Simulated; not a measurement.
A geometry optimisation was started from the structure below. BeH2 (intended: SMILES [BeH2]), every atom displaced at random, sigma 0.20 A.

```xyz
3

Be    -0.1105     0.0125    -0.0488
H      0.4619    -0.7009     0.9236
H     -0.3515     0.6884    -0.8747
```
Charge 0, spin multiplicity 1.

The numbers are results of PBE/cc-pVDZ, restricted, not measurements.

After 5 energy evaluations the energy has fallen by 69.4 kJ/mol and the intended bonds are there. The end point (D∞h): minimum.

Final geometry:
Distances (Å): Be1–H2 1.347, Be1–H3 1.347; angles (°): H2–Be1–H3 180.0.

Bonds are judged by distance (1.2 times the sum of covalent radii, 1.32 for bridging hydrogen, 1.5 where pieces are held stiffly; atoms across a flat four-ring of two O, N, S or halogen bridges, and doubly bridged s-block atoms, are not joined).
